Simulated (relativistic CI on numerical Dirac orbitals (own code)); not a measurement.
# Magnetism of Bk²⁺, 5f9, in a crystal field

Calculated by Dirac-Coulomb-Breit CI, separate exchange-only KLI orbitals for each configuration, model QED (radiative potential, 1s self-energy scaled to tabulated hydrogen-like ionisation energies), valence Slater integrals scaled by 0.8, one configuration in a parametric crystal field (own radial code).

Field parameters in Wybourne normalisation. The field is a parameter set, without covalency.

S is read from ⟨S²⟩ = S(S + 1).

Powder χT (cm³ K mol⁻¹) by Van Vleck's formula, with temperature-independent terms:

```tsv
Field	2 K	5 K	10 K	20 K	50 K	100 K	200 K	300 K
D3h, B20 = 40, B40 = 10, B60 = 220, B66 = 330 cm⁻¹	6.96	9.49	11.5	12.5	13.1	13.2	13.2	13.2
D4h, B20 = -1160, B40 = 2830, B44 = -420, B60 = -840, B64 = 1140 cm⁻¹	6.94	7.38	8.1	9.42	11.4	12.3	12.7	12.9
```

Question: For D3h, B20 = 40, B40 = 10, B60 = 220, B66 = 330 cm⁻¹: what effective moment follows at 300 K?

Answer: μ_eff = √(8χT) = 10.28 μB. The LS value g√(J(J + 1)) of the free ion's ⁶H°15/2 level is 10.65 μB. The level holds only 71 % of that term, so intermediate coupling accounts for much of any difference.
